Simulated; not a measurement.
Ionisation ladder of praseodymium, from Pr XLV to Pr LIX. Each ion is in the ground configuration listed by NIST, and IE = E(next ion) - E(this ion), with E = 0 for the bare nucleus. Method: scalar-relativistic Kohn-Sham, PBEsol, spin-polarised, spherical densities, finite nucleus; open shells are filled with parallel spins first (spin-orbit coupling, left out, can overturn this in heavy ions); Fermi nuclear charge, rms radius 4.8919 fm; computed with a radial shooting solver on a logarithmic mesh with Libxc functionals.

species    configuration  E (hartree)  IE, Delta-SCF (eV)  -e(HOMO) (eV)     HOMO  <r> HOMO (bohr)  IE, NIST (eV)    kind  error (eV)
Pr XLV      [Ne] 3s2 3p3   -7438.7427              3565.2         3519.7    3p up            0.240           3512  theory       +53.2
Pr XLVI     [Ne] 3s2 3p2   -7307.7232              3658.4         3613.1    3p up            0.238           3729  theory       -70.6
Pr XLVII    [Ne] 3s2 3p1   -7173.2809              3750.0         3705.7    3p up            0.237           3832  theory       -82.0
Pr XLVIII       [Ne] 3s2   -7035.4695              4040.0         4000.3       3s            0.243           4030  theory       +10.0
Pr XLIX         [Ne] 3s1   -6887.0026              4139.7         4099.6    3s up            0.242           4130  theory        +9.7
Pr L                [Ne]   -6734.8721              9539.1         9416.2       2p           0.0886           9378  theory      +161.1
Pr LI       [He] 2s2 2p5   -6384.3166              9790.5         9668.4  2p down           0.0879           9632  theory      +158.5
Pr LII      [He] 2s2 2p4   -6024.5208             10037.5         9918.3  2p down           0.0873           9913  theory      +124.5
Pr LIII     [He] 2s2 2p3   -5655.6497             10375.0        10246.8    2p up           0.0864          10175  theory      +200.0
Pr LIV      [He] 2s2 2p2   -5274.3742             10635.7        10508.4    2p up           0.0858          10959  theory      -323.3
Pr LV       [He] 2s2 2p1   -4883.5176             10891.6        10767.3    2p up           0.0853          11262  theory      -370.4
Pr LVI          [He] 2s2   -4483.2570             11659.3        11564.3       2s           0.0978          11641  theory       +18.3
Pr LVII         [He] 2s1   -4054.7839             11911.5        11815.2    2s up           0.0973        11895.9  theory       +15.7
Pr LVIII            [He]   -3617.0427               48675          48285       1s           0.0240        48571.7  theory      +102.8
Pr LIX               1s1   -1828.2869               49750          49357    1s up           0.0238        49722.4  theory       +27.8

Reference values: NIST Atomic Spectra Database (exp. = measured, semi-emp. = semi-empirical, theory = theoretical value adopted there). The ionisation energy per charge of the ion left behind rises most, in proportion, at Pr LVIII ([He]), from 208.97 to 839.22 eV. Open shells are spherical and high-spin; term and fine-structure splittings are not resolved. Spin-orbit splitting is averaged out at the scalar-relativistic level.

Cost: 15 timed runs behind this took 0.03 to 0.11 s of wall time each (median 0.07 s), on one thread (processor not recorded).
